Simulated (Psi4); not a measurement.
C6H17N2Si (SMILES CC[N][SiH2]N(CC)CC), doublet, at a GFN2-xTB geometry; PBE0/3-21G in Psi4 1.11.

Here is a job for Psi4.
```
memory 2 GB

molecule {
0 2
  C     3.79551833    1.05668559    0.47671549
  C     2.97078760   -0.15137827    0.03574709
  N     1.59815155    0.08325069    0.19528525
  Si    0.33858793   -0.98820113   -0.10010172
  N    -1.03089899   -0.03766488    0.39780868
  C    -2.23672667   -0.68323723    0.80686329
  C    -2.97449729   -1.39850284   -0.32855845
  C    -1.06691147    1.36784790    0.14421686
  C    -1.57214300    1.73780857   -1.25374648
  H     4.85758375    0.85595104    0.35928471
  H     3.58908112    1.28351768    1.51917645
  H     3.53001657    1.92402829   -0.12204740
  H     3.20503351   -0.39927559   -1.01337782
  H     3.27684778   -1.03620774    0.61759152
  H     0.27454706   -2.20184359    0.73253205
  H     0.21461642   -1.45078354   -1.50171092
  H    -1.97754326   -1.43307055    1.56276927
  H    -2.90527168    0.05210016    1.26829047
  H    -2.33533697   -2.16355096   -0.75877365
  H    -3.25064475   -0.69851899   -1.11207984
  H    -3.87740016   -1.86688826    0.05656805
  H    -0.03807611    1.72244931    0.24362520
  H    -1.69538410    1.85896820    0.89747116
  H    -2.62256715    1.48074746   -1.36984618
  H    -1.45966307    2.80726034   -1.41390673
  H    -0.99300288    1.20548992   -2.00322696
}

set basis 3-21g
set reference uks
set cholesky_tolerance 1e-6
set scf_type cd

energy('pbe0')
print_variables()
```

**Question.** Predict the main parts of the log of this Psi4 run.

**Answer.** 
```
   => Loading Basis Set <=

    Name: 3-21G
    Role: ORBITAL
    Keyword: BASIS

         ---------------------------------------------------------
                                   SCF
               by Justin Turney, Rob Parrish, Andy Simmonett
                          and Daniel G. A. Smith
                              UKS Reference
         ---------------------------------------------------------

  ==> Geometry <==

    Molecular point group: c1
    Full point group: C1

    Geometry (in Angstrom), charge = 0, multiplicity = 2:

       Center              X                  Y                   Z               Mass
    ------------   -----------------  -----------------  -----------------  -----------------
         C            3.780469523080     1.069794043443     0.462755302635    12.000000000000
         C            2.955738793080    -0.138269816557     0.021786902635    12.000000000000
         N            1.583102743080     0.096359143443     0.181325062635    14.003074004430
         SI           0.323539123080    -0.975092676557    -0.114061907365    27.976926534650
         N           -1.045947796920    -0.024556426557     0.383848492635    14.003074004430
         C           -2.251775476920    -0.670128776557     0.792903102635    12.000000000000
         C           -2.989546096920    -1.385394386557    -0.342518637365    12.000000000000
         C           -1.081960276920     1.380956353443     0.130256672635    12.000000000000
         C           -1.587191806920     1.750917023443    -1.267706667365    12.000000000000
         H            4.842534943080     0.869059493443     0.345324522635     1.007825032230
         H            3.574032313080     1.296626133443     1.505216262635     1.007825032230
         H            3.514967763080     1.937136743443    -0.136007587365     1.007825032230
         H            3.189984703080    -0.386167136557    -1.027338007365     1.007825032230
         H            3.261798973080    -1.023099286557     0.603631332635     1.007825032230
         H            0.259498253080    -2.188735136557     0.718571862635     1.007825032230
         H            0.199567613080    -1.437675086557    -1.515671107365     1.007825032230
         H           -1.992592066920    -1.419962096557     1.548809082635     1.007825032230
         H           -2.920320486920     0.065208613443     1.254330282635     1.007825032230
[...]

    Blocking Scheme        =         OCTREE
    BS radius alpha        =              1
    Pruning alpha          =              1
    Radial Points          =             75
    Spherical Points       =            302
    Total Points           =         545115
    Total Blocks           =           3950
    Max Points             =            256
    Max Functions          =            102
    Weights Tolerance      =       1.00E-15

  ==> Integral Setup <==

Traceback (most recent call last):
  File "psi4", line 375, in <module>
  File "<string>", line 49, in <module>
  File "site-packages/psi4/driver/driver.py", line 533, in energy
  File "site-packages/psi4/driver/procrouting/proc.py", line 2760, in run_scf
  File "site-packages/psi4/driver/procrouting/proc.py", line 2047, in scf_helper
  File "site-packages/psi4/driver/procrouting/scf_proc/scf_iterator.py", line 82, in scf_compute_energy
  File "site-packages/psi4/driver/procrouting/scf_proc/scf_iterator.py", line 200, in scf_initialize
  File "site-packages/psi4/driver/procrouting/scf_proc/scf_iterator.py", line 128, in initialize_jk

RuntimeError:
Fatal Error: Not enough memory for CD.
The most recent 5 function calls were:

psi::PsiException::PsiException(std::__cxx11::basic_string<char, std::char_traits<char>, std::allocator<char> >, char const*, int)
psi::DiskDFJK::preiterations()

Printing out the relevant lines from the Psithon --> Python processed input file:
    core.IO.set_default_namespace("")
    core.set_global_option("BASIS", "3-21g")
    core.set_global_option("REFERENCE", "uks")
    core.set_global_option("CHOLESKY_TOLERANCE", 1e-6)
    core.set_global_option("SCF_TYPE", "cd")
--> energy('pbe0')
    print_variables()

!----------------------------------------------------------------------------------!
!                                                                                  !
! Fatal Error: Not enough memory for CD.                                           !
! The most recent 5 function calls were:                                           !
! psi::PsiException::PsiException(std::__cxx11::basic_string<char,                 !
!     std::char_traits<char>, std::allocator<char> >, char const*, int)            !
! psi::DiskDFJK::preiterations()                                                   !
!                                                                                  !
!----------------------------------------------------------------------------------!
```

The input was rejected before any calculation.
